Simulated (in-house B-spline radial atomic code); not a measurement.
Cn⁷⁺. Computed with a B-spline radial atomic code. Model: all-electron spherical atom, spin shells full or empty, radial basis limit, no spin-orbit coupling, Breit or QED, empty-state partial waves extrapolated as (l+1/2)^-4, RPA, G0W0 and static COHSEX of the highest shell as one setting changes (uncorrelated shells keep exact exchange).

Configuration taken from the isoelectronic series.

Without the two-electron picture change, core correlation of heavy ions comes too large.

Given: element Cn; charge 7; filled core Rn; hamiltonian one-electron scalar X2C; mean-field start PBE; highest l of empty states 9; nuclear rms radius 6.0716 fm; highest mean-field shell 6d up.

Shell: 5f 7 7, 6d 5 0 (electrons up and down).

```
lowest nl shells left uncorrelated  RPA correlation energy (hartree)  G0W0 level (eV)  G0W0 minus most complete (meV)  COHSEX level (eV)  linearised minus solved G0W0 (meV)
                                 0                           -10.419          -104.25                               0            -107.26                              -243.4
                                 1                            -9.966          -104.25                               0            -107.26                              -243.4
                                 2                           -9.7063          -104.24                             0.3            -107.26                              -243.4
                                 3                           -8.9936          -104.24                             0.8            -107.26                              -243.3
                                 4                             -8.78          -104.24                             1.2            -107.26                              -243.2
                                 5                                 ?                ?                               ?                  ?                                   ?
                                 6                           -6.9657          -104.24                             4.4            -107.25                              -242.7
                                 7                           -6.7717          -104.24                             4.6            -107.25                              -242.7
                                 8                           -6.1769          -104.24                             4.9            -107.25                              -242.6
                                 9                                 ?                ?                               ?                  ?                                   ?
                                10                           -3.5537          -104.22                            30.1            -107.18                              -238.6
                                11                           -3.3998          -104.22                            29.5            -107.19                              -238.7
                                12                           -2.8961          -104.22                            22.4            -107.21                              -239.8
                                13                           -1.9888          -104.26                           -12.1            -107.26                              -247.3
                                14                           -1.7979          -104.25                              -6            -107.26                              -250.7
                                15                          -0.45282          -104.01                           230.9            -106.56                              -224.4
                                16                          -0.13284          -103.97                           273.3            -106.19                              -241.5
```

Task: What follows for lowest nl shells left uncorrelated = 9?

Result: RPA correlation energy -5.1124 hartree; G0W0 level -104.25 eV; G0W0 minus most complete -5.3 meV; COHSEX level -107.27 eV; linearised minus solved G0W0 -244.1 meV.

Task: What follows for lowest nl shells left uncorrelated = 5?

Result: RPA correlation energy -8.1091 hartree; G0W0 level -104.24 eV; G0W0 minus most complete 2 meV; COHSEX level -107.26 eV; linearised minus solved G0W0 -243.1 meV.

Run times: 17 timed runs behind this needed 2.3 to 24 s of wall time each (median 12 s), on one thread of Arm Neoverse N1. The hosts were shared, so the times are rough.
